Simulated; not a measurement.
Species: Cm+. Configuration: [Rn] 5f6 7s2 7p1 (not the ground configuration).

Method: scalar-relativistic Kohn-Sham, PBE, spin-polarised, spherical densities, point nucleus; open shells are filled with parallel spins first (spin-orbit coupling, left out, can overturn this in heavy ions); computed with a radial shooting solver on a logarithmic mesh with Libxc functionals.

Energy parts (eV):
| part | energy |
|---|---|
| total | -849682.47 |
| kinetic | 1020861.48 |
| electron-nucleus | -2168990.46 |
| Hartree | 312312.23 |
| exchange-correlation | -13865.70 |

Orbitals (lengths in bohr, moments of r in powers of bohr):
| orbital | occ. | eigenvalue (eV) | <1/r> | <r^2> | <r> |
|---|---|---|---|---|---|
| 1s up | 1 | -129001.6 | 133.4 | 0.0002308 | 0.01277 |
| 1s down | 1 | -129001.6 | 133.4 | 0.0002308 | 0.01277 |
| 2s up | 1 | -24536.09 | 31.43 | 0.003431 | 0.05363 |
| 2s down | 1 | -24536.06 | 31.43 | 0.003430 | 0.05363 |
| 2p up | 3 | -20040.49 | 25.51 | 0.003149 | 0.05065 |
| 2p down | 3 | -20040.46 | 25.51 | 0.003149 | 0.05065 |
| 3s up | 1 | -6294.845 | 11.53 | 0.02200 | 0.1385 |
| 3s down | 1 | -6294.083 | 11.53 | 0.02199 | 0.1385 |
| 3p up | 3 | -5060.781 | 9.879 | 0.02405 | 0.1439 |
| 3p down | 3 | -5059.976 | 9.879 | 0.02404 | 0.1439 |
| 3d up | 5 | -4066.529 | 9.117 | 0.02010 | 0.1312 |
| 3d down | 5 | -4065.899 | 9.118 | 0.02010 | 0.1312 |
| 4s up | 1 | -1658.808 | 5.041 | 0.1006 | 0.2986 |
| 4s down | 1 | -1658.318 | 5.040 | 0.1006 | 0.2986 |
| 4p up | 3 | -1256.752 | 4.376 | 0.1189 | 0.3237 |
| 4p down | 3 | -1256.348 | 4.376 | 0.1189 | 0.3237 |
| 4d up | 5 | -878.6634 | 3.952 | 0.1291 | 0.3351 |
| 4d down | 5 | -878.2130 | 3.952 | 0.1290 | 0.3351 |
| 4f up | 7 | -486.9118 | 3.613 | 0.1250 | 0.3275 |
| 4f down | 7 | -486.1836 | 3.613 | 0.1249 | 0.3274 |
| 5s up | 1 | -391.6036 | 2.303 | 0.4202 | 0.6133 |
| 5s down | 1 | -389.1930 | 2.311 | 0.4181 | 0.6117 |
| 5p up | 3 | -264.9984 | 1.972 | 0.5381 | 0.6927 |
| 5p down | 3 | -261.8554 | 1.980 | 0.5350 | 0.6906 |
| 5d up | 5 | -138.6100 | 1.652 | 0.7317 | 0.8033 |
| 5d down | 5 | -134.8393 | 1.659 | 0.7281 | 0.8010 |
| 5f up | 6 | -23.2254 | 1.139 | 1.592 | 1.153 |
| 5f down | 0 | -19.4541 | 1.122 | 1.686 | 1.181 |
| 6s up | 1 | -71.9317 | 1.005 | 1.943 | 1.320 |
| 6s down | 1 | -68.4306 | 0.9929 | 1.983 | 1.333 |
| 6p up | 3 | -40.2378 | 0.8024 | 2.928 | 1.616 |
| 6p down | 3 | -37.7017 | 0.7854 | 3.034 | 1.644 |
| 7s up | 1 | -13.0951 | 0.3863 | 11.78 | 3.251 |
| 7s down | 1 | -12.1444 | 0.3831 | 12.05 | 3.285 |
| 7p up | 1 | -7.6096 | 0.2914 | 20.17 | 4.252 |
| 7p down | 0 | -6.7449 | 0.2860 | 21.14 | 4.348 |

The highest occupied level is 7p up at -7.610 eV. The configuration is held as typed, so some empty levels lie below it. Spin moment in Bohr magnetons: 7. The density falls to 0.001 e/bohr^3 at r = 5.17 bohr.

Time and hardware: the calculation behind this took 0.43 s of wall time on one thread (processor not recorded).
